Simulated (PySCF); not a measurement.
Order these species by their calculated properties.

Each SMILES stands for a single optimised conformer of the isolated species, non-relativistic unless stated. Electronic properties by PySCF.

The conformers computed, where there is a choice (atom-mapped SMILES and torsion angles):
- `[CH:1]#[C:2][C:3]1=[CH:4][Si@@H:5]([NH:6][SiH3:7])[CH:8]=[CH:9]1`: C4–Si5–N6–Si7 -83°
- `[F:1][SiH2:2][SiH2:3][O:4][SiH2:5][C:6]([F:7])([F:8])[F:9]`: F1–Si2–Si3–O4 -179°, O4–Si5–C6–F7 63°
- `[CH3:1][Si@@:2]([SiH3:3])([C:4]#[N:5])[c:6]1[cH:7][cH:8][cH:9][s:10]1`: C1–Si2–C6–C7 -118°
- `[CH2:1]=[C:2]([F:3])[C:4](=[CH2:5])[C:6]#[C:7][CH2:8][F:9]`: C1–C2–C4–C5 180°
- `[CH3:1][CH2:2][C:3]#[C:4][SiH2:5][PH:6]`: H–P6–Si5–C4 -53°

The conformers of `C#C[C@@H]1C[SiH2][C@H](F)[Si@@H]1F`, `C#C[Si@@H](C#N)[C@H]1CCS[SiH2]1`, `C#C[C@@H]1C[SiH2][Si@@H](F)[C@H]1F` and `FC(F)C1=C[SiH2][C@H]2C[C@@H]1C2` aren't listed.

Task: Rank by HOMO energy, highest first (PBE0/pcSseg-1 at GFN2-xTB geometries).
A. `c1csc([Si@](C)([SiH3])C#N)c1`
B. `C#CC1=C[Si@@H](N[SiH3])C=C1`
C. `[C@H]1([SiH2]SCC1)[Si@@H](C#C)C#N`
D. `[SiH2]1[C@H](F)[Si@@H]([C@H](C#C)C1)F`
E. `F[SiH2][SiH2]O[SiH2]C(F)(F)F`
F. `F[C@@H]1[Si@@H]([SiH2]C[C@H]1C#C)F`

Result: B (-6.63 eV), C (-7.00 eV), A (-7.22 eV), D (-7.49 eV), F (-7.81 eV), E (-8.48 eV).

Task: By how much do the two ends of that ranking differ?

Result: By 1.85 eV, between `C#CC1=C[Si@@H](N[SiH3])C=C1` and `F[SiH2][SiH2]O[SiH2]C(F)(F)F`.

Task: Rank by smallest rotational constant, highest first (GFN2-xTB).
A. `F[SiH2][SiH2]O[SiH2]C(F)(F)F`
B. `C=C(F)C(=C)C#CCF`
C. `CCC#C[SiH2][PH]` [radical]
D. `CC1=C(F)C=C(F)C=C1`

Result: D (0.911 GHz), C (0.730 GHz), B (0.611 GHz), A (0.454 GHz).

Task: Rank by HOMO–LUMO gap, lowest first (PBE0/pcSseg-1 at GFN2-xTB geometries).
A. `C#C[Si@@H](C#N)[C@H]1CCS[SiH2]1`
B. `C#C[C@@H]1C[SiH2][C@H](F)[Si@@H]1F`
C. `FC(F)C1=C[SiH2][C@H]2C[C@@H]1C2`
D. `C(F)(F)([SiH2]O[SiH2][SiH2]F)F`
E. `C#CC1=C[Si@@H](N[SiH3])C=C1`

Result: E (4.61 eV), A (6.00 eV), C (6.94 eV), D (7.06 eV), B (7.18 eV).

Task: Give the two extremes of that set in kcal/mol.

Result: `C#CC1=C[Si@@H](N[SiH3])C=C1`: 106 kcal/mol; `C#C[C@@H]1C[SiH2][C@H](F)[Si@@H]1F`: 166 kcal/mol.

Time and hardware: 10 timed runs behind this (inputs of 14 to 20 atoms) took 42 s to 2.8 min of wall time each (median 95 s), on one thread of various Arm Neoverse and Intel Xeon processors. The hosts were shared with other jobs.
